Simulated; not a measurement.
Exchange energies: the exact (Fock) value of the Kohn-Sham orbitals and density-functional approximations, as 100 (|E| - |E exact|)/|E exact|, negative where the magnitude is too small. Species: Be+ [He] 2s1; Al2+ [Ne] 3s1; Cd2+ [Kr] 4d10; B+ [He] 2s2. All-electron calculation, non-relativistic Kohn-Sham, exchange-only LDA, spin-polarised, spherical densities, point nucleus. Program: a radial shooting solver on a logarithmic mesh with Libxc functionals. Every spin shell is full or empty, so the densities are truly spherical. Functionals are evaluated on that one density, not self-consistently.

functional            Be+      Al2+      Cd2+        B+
exact (hartree)  -2.46753  -17.5910  -148.329  -3.44916
LDA                -13.41     -8.47     -4.94    -12.95
revPBE              +0.15     +0.01     -0.28     +0.29
RPBE                +0.45     +0.17     -0.23     +0.65
B86b                -0.29     +0.17     0.00     -0.08
G96                 -0.04     +0.17     +0.35     -0.16
EV93                +4.62     +1.67     -0.26     +4.73
TPSS                +0.41     +0.36     -0.27     +0.50
revTPSS             +0.28     -0.26     -0.91     +0.30
r2SCAN              -0.02     +0.12     -0.09     -0.32
MS2                 +0.52     +0.25     -0.58     +0.59
Tao-Mo              +0.56     +0.05     -0.80     +0.66
TASK                -1.17     -2.75     -2.24     -2.49
MVS                 -0.07     -0.14     +0.08     -0.46

Time and hardware: 4 timed runs behind this took 0.07 to 0.2 s of wall time each, on one thread (processor not recorded).
